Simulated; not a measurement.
Stretching the Si1–H2 bond in FHSi (SMILES F[SiH]) (multiplicity 1 held, fragments rigid). Energies count from the point at 1.538 Å.
Geometry at that point (charge 0, multiplicity 1):
```xyz
3

Si    -0.207    -0.345     0.450
H     -1.003    -1.195    -0.556
F      0.434     0.670    -0.638
```

Restricted levels (R-, RO-) in cc, def2 and unpolarised 6-31G sets keep to the state of the molecule at rest. U- levels take the lowest unrestricted solution at each point, which mixes spins at long bonds. Active spaces are followed from a long bond inwards. Levels need not reach the same state.

Cores are frozen in the correlated methods.

Programs: an electronic-structure code with Gaussian orbitals. Values without a source in brackets are computed.

```json
[
 {"level": "R-HF/cc-pV(D+d)Z", "energy at R = 4.922 Å (kJ/mol)": "623.5"},
 {"level": "U-HF/cc-pV(D+d)Z", "energy at R = 4.922 Å (kJ/mol)": "241.6"},
 {"level": "R-SCS-MP2/cc-pV(D+d)Z", "energy at R = 4.922 Å (kJ/mol)": "[?]"},
 {"level": "R-CCSD/cc-pV(D+d)Z", "energy at R = 4.922 Å (kJ/mol)": "348.4"},
 {"level": "U-CCSD(T)/cc-pV(D+d)Z", "energy at R = 4.922 Å (kJ/mol)": "309.3"},
 {"level": "CASSCF(2,2)/cc-pV(D+d)Z", "energy at R = 4.922 Å (kJ/mol)": "[?]"},
 {"level": "FIC-NEVPT4(SD) on CASSCF(2,2)/cc-pV(D+d)Z", "energy at R = 4.922 Å (kJ/mol)": "301.7"},
 {"level": "FIC-MRCISD on CASSCF(2,2)/cc-pV(D+d)Z", "energy at R = 4.922 Å (kJ/mol)": "306.9"},
 {"level": "FIC-MRCISD+Q on CASSCF(2,2)/cc-pV(D+d)Z", "energy at R = 4.922 Å (kJ/mol)": "308.4"}
]
```

At this long bond R-CCSD ends too high (348.4 kJ/mol, against 308.4 from FIC-MRCISD+Q), which is a failure of coupled cluster on a closed-shell reference and not the bond's true energy.

Task: Some entries are withheld; supply them.

Result: 
- R-SCS-MP2/cc-pV(D+d)Z, energy at R = 4.922 Å (kJ/mol): 397.9
- CASSCF(2,2)/cc-pV(D+d)Z, energy at R = 4.922 Å (kJ/mol): 286.8

Doubts at one or more of the structures used: a restricted determinant that unrestricted orbitals would lower (R-HF/cc-pV(D+d)Z, R-SCS-MP2/cc-pV(D+d)Z, R-CCSD/cc-pV(D+d)Z); a spin-contaminated determinant (U-HF/cc-pV(D+d)Z, U-CCSD(T)/cc-pV(D+d)Z); other coupled-cluster roots lie near (R-CCSD/cc-pV(D+d)Z); T1 above 0.05 (R-CCSD/cc-pV(D+d)Z, U-CCSD(T)/cc-pV(D+d)Z).
